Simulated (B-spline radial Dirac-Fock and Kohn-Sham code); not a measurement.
## Fr: input and output of one calculation

ΔSCF core binding energies without Breit or QED terms, calculated with an atomic code on a B-spline grid. Keys: rel is the Hamiltonian (dirac, or spin-free x2c and nr, where L3 and M5 stand for the whole 2p and 3d shells), method is hf or an exchange,correlation pair (spin-unpolarised, also for the hole states), nuc the nuclear model, radius_factor scales its radius, rmax is the box in bohr, h the logarithmic mesh step, order the B-spline order, points the quadrature points per cell, c_factor scales the speed of light, and damp, ndamp, maxit and tol steer the iteration. The run stops when the commutator error falls below 10·tol·max(1, Z/10), or the numerical noise floor, and the energy has settled to about 1e-8 Ha; the virial ratio is −V/T.

Input (task.json):

```json
{"items": [{"Z": 87, "q": 0, "cfg": [[1, 0, 2], [2, 0, 2], [2, 1, 6], [3, 0, 2], [3, 1, 6], [3, 2, 10], [4, 0, 2], [4, 1, 6], [4, 2, 10], [4, 3, 14], [5, 0, 2], [5, 1, 6], [5, 2, 10], [6, 0, 2], [6, 1, 6], [7, 0, 1]], "A": 223, "rrms": 5.6951, "do": "settings", "holes": ["K", "L3", "M5"],
  "settings": [{"rel": "dirac", "method": "hf", "nuc": "fermi", "radius_factor": 1.0, "rmax": 45.0, "h": 0.3, "order": 8, "points": 3, "c_factor": 1.0, "maxit": 89, "damp": 0.5, "ndamp": 3, "tol": 1e-08}]}]}
```

Command: `python xray2_run.py task.json out`

Ground-state iterations:

```
iter   energy (Ha)        error
   1   -24306.75803761  2.77e+00
   2   -24307.75587338  1.64e-01
   3   -24307.93619390  4.65e-02
   4   -24307.94287470  2.01e-02
   5   -24307.94421466  3.24e-03
   6   -24307.94433048  1.13e-03
   7   -24307.94434656  2.35e-04
   8   -24307.94434910  5.75e-05
   9   -24307.94434929  9.37e-06
  10   -24307.94434929  1.35e-06
  11   -24307.94434929  7.81e-08
```

The ground state converged in 11 iterations, with total energy -24307.94435 Ha, virial ratio 1.84039 and highest orbital energy -3.61 eV. ΔSCF binding energies: K (1s) 101736.2 eV, L3 (2p3/2) 15079.6 eV, M5 (3d5/2) 3007.3 eV.

Problem. One setting is unsound. Which, and why?

Solution. points is too small to integrate the splines. With the default settings (Dirac Hartree-Fock): The ground state converged in 11 iterations, with total energy -24307.94850 Ha, virial ratio 1.84039 and highest orbital energy -3.61 eV. ΔSCF binding energies: K (1s) 101736.2 eV, L3 (2p3/2) 15079.6 eV, M5 (3d5/2) 3007.3 eV.
